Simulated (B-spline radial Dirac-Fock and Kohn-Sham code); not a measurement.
## Compton profile of Cm⁵⁹⁺

System: Cm⁵⁹⁺, configuration [Kr] 4d1.

Level of theory: the impulse approximation on configuration-average Dirac-Fock orbitals; a radial finite-basis atomic code. pz is in atomic units of momentum; subshell profiles are per electron, for a selection of subshells; open shells are spread over both j values by their weights.

```csv
pz,J total,J 2p1/2,J 3p1/2,J 3d3/2,J 4d5/2
0,1.282,0.0119,0.0312,0.0224,0.0466
0.5,1.279,0.0119,0.0312,0.0224,0.0466
0.6,1.278,0.0119,0.0312,0.0224,0.0466
0.8,1.275,0.0119,0.0312,0.0224,0.0466
1,1.271,0.0119,0.0312,0.0224,0.0466
1.2,1.266,0.0119,0.0312,0.0224,0.0466
1.4,1.261,0.0119,0.0312,0.0224,0.0466
1.6,1.254,0.0119,0.0312,0.0224,0.0466
1.8,1.247,0.0119,0.0311,0.0224,0.0466
2,1.238,0.0119,0.0311,0.0224,0.0466
2.5,1.213,0.0119,0.0311,0.0224,0.0465
3,1.183,0.0119,0.0311,0.0224,0.0464
4,1.108,0.0119,0.0308,0.0224,0.0458
5,1.018,0.0119,0.0304,0.0224,0.0442
7,0.8323,0.0119,0.0288,0.0223,0.0369
10,0.6243,0.0118,0.0240,0.0214,0.0195
15,0.4269,0.0114,0.0132,0.0176,0.00408
20,0.2781,0.0105,0.00537,0.0119,0.00301
30,0.1226,0.00793,0.00126,0.00388,0.00158
40,0.06275,0.00524,0.00115,0.00110,0.000461
60,0.02164,0.00194,0.000603,0.000104,3.79e-05
100,0.005297,0.000297,9.42e-05,2.90e-06,< 1e-6
```

J(0) = 1.282. The 4p3/2 subshell gives the largest part, 20 %.

Mean momentum ⟨p⟩ by subshell (a.u.): 1s1/2 121, 2s1/2 43.0, 2p1/2 55.6, 2p3/2 43.5, 3s1/2 21.6, 3p1/2 25.6, 3p3/2 22.1, 3d3/2 26.3, 3d5/2 25.3, 4s1/2 13.2, 4p1/2 14.7, 4p3/2 13.4, 4d3/2 15.3, 4d5/2 14.9.

Values without a named source are computed, but for edge energies of neutral atoms, which are taken from tables.
